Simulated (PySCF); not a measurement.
# Nd(NC)3 relaxed at several levels

Computed with PySCF 2.14.0, def2-SVP on the ligands, density fitting, scalar-relativistic core potentials, no spin-orbit coupling, vacuum. Each row is relaxed at its own level from the same template. Distances are means of the shortest metal–ligand contacts, charges and spins Mulliken's; removal energies are rigid, with the ligand's formal charge and no counterpoise, so too large; for an anion taken off a cation in vacuum most of it is the attraction of opposite charges, and multiply charged cations can part far more cheaply with an electron moved from ligand to metal. lcecp potentials hold a fixed number of 4f electrons in the core, out of states, spins and gaps. Ligands: NC cyanide bound by N.

```
level      basis on the metal  point group  M–NC (Å)  charge on M (e)  removal of one NC (eV)  unstable modes (below −25 cm⁻¹)
B3LYP  lcecp-1-SVP with ECP49          D3h     2.276             1.33                    8.71                         1 (soft)
 TPSS  lcecp-1-SVP with ECP49          D3h     2.277             1.34                    8.64                        not given
```

(1) What does the calculation give for PBE0, lcecp-1-SVP with ECP49?

Members with unstable modes aren't minima as they stand: saddle points kept by symmetry or, where the modes are soft, flat surfaces and noise. One start shape was tried for each, so a minimum needn't be the lowest isomer.

Results:

(1) point group: D3h, M–NC (Å): 2.264, charge on M (e): 1.41, removal of one NC (eV): 8.70, unstable modes (below −25 cm⁻¹): 1 (soft).
```xyz
7

Nd    0.0000    0.0000    0.0000
N     2.2636    0.0000    0.0000
C     3.4508    0.0000    0.0000
N    -1.1318    1.9604    0.0000
C    -1.7254    2.9885    0.0000
N    -1.1318   -1.9603    0.0000
C    -1.7254   -2.9884    0.0000
```

Time and hardware: 11 timed runs behind this (inputs of 7 atoms) took 1 to 42 s of wall time each (median 20 s), on 2 threads of various Arm Neoverse and Intel Xeon processors. The hosts were shared with other jobs.
